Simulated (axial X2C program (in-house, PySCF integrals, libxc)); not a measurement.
Ω levels of BrCfBr⁺ from open-shell CI on f9 s0

Computed with an in-house all-electron X2C program for linear molecules (integrals from PySCF): two-component X2C with atomic mean-field Coulomb and Gaunt terms, basis Br dyall-v3z, Cf dyall-v3z (cores contracted in-house). Orbitals come from Hartree–Fock averaged over the configuration Cf f9 s0; CI then distributes these electrons over the f, s shells of Cf.

Br–Cf–Br held linear, both bonds 2.635 Å (near the minimum of the configuration average).

Active spinors (ω > 0):

```tsv
shell	ω	ε (eV)	character
f	5/2	-17.35	100% Cf f
f	3/2	-17.08	100% Cf f
f	1/2	-16.76	97% Cf f
f	7/2	-15.77	100% Cf f
f	5/2	-15.57	100% Cf f
f	3/2	-15.32	99% Cf f
f	1/2	-15.12	97% Cf f
s	1/2	-6.08	62% Cf s, 34% Cf d
```

Lowest levels of this model:

```tsv
Ω	energy (cm⁻¹)	g∥	configuration
15/2	0	19.51	100% f9
13/2	1148	16.64	100% f9
11/2	2122	13.88	100% f9
9/2	2806	11.32	100% f9
7/2	3167	8.91	100% f9
1/2	3287	1.33	100% f9
5/2	3291	6.48	100% f9
3/2	3302	3.95	100% f9
13/2	8107	16.65	100% f9
11/2	8718	13.18	100% f9
9/2	9356	10.42	100% f9
7/2	9664	9.43	100% f9
5/2	9684	7.34	100% f9
3/2	9688	4.57	100% f9
1/2	9708	1.56	100% f9
9/2	10140	11.62	100% f9
7/2	10356	7.36	100% f9
11/2	10358	14.77	100% f9
5/2	10929	4.45	100% f9
3/2	11477	2.37	100% f9
1/2	11714	0.85	100% f9
1/2	12040	1.13	100% f9
3/2	12180	3.70	100% f9
9/2	12292	11.64	100% f9
5/2	12508	6.09	100% f9
7/2	12645	8.67	100% f9
11/2	14329	15.07	100% f9
```

g∥ is the magnitude of 2⟨Lz + ge Sz⟩ for the +Ω component.

(1) From Ω and g∥ of the lowest level, whose 2⟨Lz + ge Sz⟩ is positive, find ⟨Sz⟩ and ⟨Lz⟩ (ge = 2.0023).

Occupations of the active spinors in the lowest level by ω, shell by shell in order of energy: -7/2: 0.00; -5/2: 0.97 0.03; -3/2: 0.94 0.06; -1/2: 0.86 0.14 0.00; 1/2: 0.65 0.35 0.00; 3/2: 1.00 1.00; 5/2: 1.00 1.00; 7/2: 1.00. The leading determinant has weight 0.53 among 208.

This point took 13 s on 1 thread of Arm Neoverse V2, on a shared host.

Dynamic correlation is missing, so gaps between terms are too wide and other configurations may lie lower; the lowest level listed is that of this model, not necessarily the ground state. At most 4 roots were kept for each Ω > 0 (twice that for Ω = 0) within 2.2 eV of the lowest, so higher up levels can be missing between those listed; levels with Ω > 0 are doubly degenerate and listed once, Ω = 0 levels singly. States that fill the shells left empty in the average are placed too high. The molecule was held linear; bending was not examined.

Results:

(1) Ω = ⟨Lz⟩ + ⟨Sz⟩ = 15/2 and ⟨Lz⟩ + ge⟨Sz⟩ = 9.755, so ⟨Sz⟩ = 2.25 and ⟨Lz⟩ = 5.25.
